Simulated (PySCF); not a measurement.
All values are calculated (PySCF): shieldings: GIAO PBE0/pcSseg-1, GFN2-xTB geometry. A single conformation, relativity neglected, gas phase, rapidly exchanging positions averaged.

Scale: ¹H (σ = 31.72 ppm) and ¹³C (σ = 186.93 ppm) against TMS (reference shieldings calculated alike). Shifts are as computed. Against solution values, carbons near 30 ppm lie about +3 ppm off and those near 130 ppm about +5 ppm; carbons on Cl a further +6 ppm. Of 1211 compounds with measured shifts, 218 miss one by over three times the rms of a fit or turn the order of signals round; such compounds aren't used in these exercises. Carbons bonded to Cl come out too deshielded.

Question: Order these molecules by the shift of their most deshielded carbon-bound hydrogen, lowest δ first.
A. C=Nc1cccc(Cl)c1
B. c1ccnnc1
C. C=C(C)CC(=O)[SiH2]CCl

Answer: C (5.50 ppm, hydrogen on a terminal =CH2 carbon), A (7.71 ppm, hydrogen on a C=N carbon), B (9.63 ppm, hydrogen on an aromatic CH next to a ring nitrogen).

Question: Order these molecules by the shift of their most deshielded carbon, lowest δ first.
A. C=C(C)CC(=O)[SiH2]CCl
B. C=Nc1cccc(Cl)c1
C. C#Cc1ccnn1CC=C

Answer: C (144.0 ppm, alkene CH), B (158.2 ppm, aromatic carbon bearing nitrogen), A (239.7 ppm, carbonyl carbon).

Question: How many ¹³C and ¹H signals does each give (equivalence by symmetry and fast rotation, but not about amide C–N or C=N bonds)? `C=Nc1cccc(Cl)c1`, `C=C(C)CC(=O)[SiH2]CCl`, `c1ccnnc1`, `C#Cc1ccnn1CC=C`

Answer: C=Nc1cccc(Cl)c1: 7 C, 6 H; C=C(C)CC(=O)[SiH2]CCl: 6 C, 6 H; c1ccnnc1: 2 C, 2 H; C#Cc1ccnn1CC=C: 8 C, 7 H.

Run times: 4 timed runs behind this (PBE0/pcSseg-1 NMR shielding; inputs of 10 to 20 atoms) took 8.4 s to 1.8 min of wall time each, on one thread of Arm Neoverse V1 or Intel Xeon at 2.7 GHz (where recorded). Some hosts were shared with other jobs.
